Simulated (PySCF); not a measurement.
**A series of related molecules**

Level of theory: GIAO KT3/pcSseg-1 magnetisability, rotational g tensor and spin-rotation constants, non-relativistic, gas phase in PySCF. Geometry: GFN2-xTB.

Each molecule in one low-energy conformer. The parent is CC(=O)c1cnn[nH]1.

Problem. Order by isotropic susceptibility, lowest first.
A. Fc1cnn[nH]1
B. Cc1cnn[nH]1
C. c1c[nH]nn1
D. CC(C)c1cnn[nH]1
E. C#Cc1cnn[nH]1
F. C=Cc1cnn[nH]1
G. CC(=O)c1cnn[nH]1

Solution. D (-72), G (-55), E (-53), F (-51), B (-49), A (-40), C (-39).

All values:
| molecule | change | χ, cgs (10⁻⁶ cm³/mol) | magnetisability anisotropy (10⁻³⁰ J/T²) |
| --- | --- | --- | --- |
| CC(=O)c1cnn[nH]1 | base | -54.9 | 905 |
| c1c[nH]nn1 | COCH3 replaced by H | -39.5 | 819 |
| C#Cc1cnn[nH]1 | COCH3 replaced by ethynyl | -53.1 | 716 |
| CC(C)c1cnn[nH]1 | COCH3 replaced by iPr | -71.8 | 776 |
| Fc1cnn[nH]1 | COCH3 replaced by F | -40.5 | 606 |
| C=Cc1cnn[nH]1 | COCH3 replaced by vinyl | -51.4 | 826 |
| Cc1cnn[nH]1 | COCH3 replaced by CH3 | -49.1 | 723 |
| C[Si](C)(C)c1cnn[nH]1 | COCH3 replaced by SiMe3 | -97.0 | 835 |

Time and hardware: 8 timed runs behind this (inputs of 8 to 20 atoms) needed 7.2 to 87 s of wall time each (median 19 s), on one thread of various Arm Neoverse and Intel Xeon processors. The hosts were shared, so the times are rough.
